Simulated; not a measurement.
Q: Valence configurations of neutral seaborgium (all share [Rn]). Method: scalar-relativistic Kohn-Sham, LDA (Slater exchange, Perdew-Wang correlation), spin-polarised, spherical densities, finite nucleus; open shells are filled with parallel spins first (spin-orbit coupling, left out, can overturn this in heavy ions); Fermi nuclear charge, rms radius 5.97 fm (estimated from 0.836 A^(1/3) + 0.57 fm); computed with a radial shooting solver on a logarithmic mesh with Libxc functionals. Order these by energy: 5f14 6d5 7s1; 5f12 6d4 7s2 7p2; 5f14 6d4.5 7s1.5; 5f14 6d6; 5f14 6d3 7s2 7p1; 5f13 6d4 7s2 7p1; 5f13 6d5 7s2; 5f14 6d4 7s2; 5f14 6d4 7s1.5 7p0.5; 5f14 6d4 7s1 7p1.

A: From the lowest, in eV above it: 5f14 6d4 7s2 0.000; 5f14 6d4.5 7s1.5 0.691; 5f14 6d5 7s1 1.200; 5f14 6d4 7s1.5 7p0.5 2.218; 5f14 6d3 7s2 7p1 3.633; 5f14 6d4 7s1 7p1 4.283; 5f14 6d6 6.825; 5f13 6d5 7s2 26.791; 5f13 6d4 7s2 7p1 31.516; 5f12 6d4 7s2 7p2 70.633. NIST lists [Rn] 5f14 6d4 7s2 as the ground configuration; this level of theory agrees among the configurations tried. The energies are those of spherical high-spin densities, not of single terms.

Time and hardware: 10 timed runs behind this needed 0.38 to 0.41 s of wall time each (median 0.4 s), on one thread (processor not recorded).
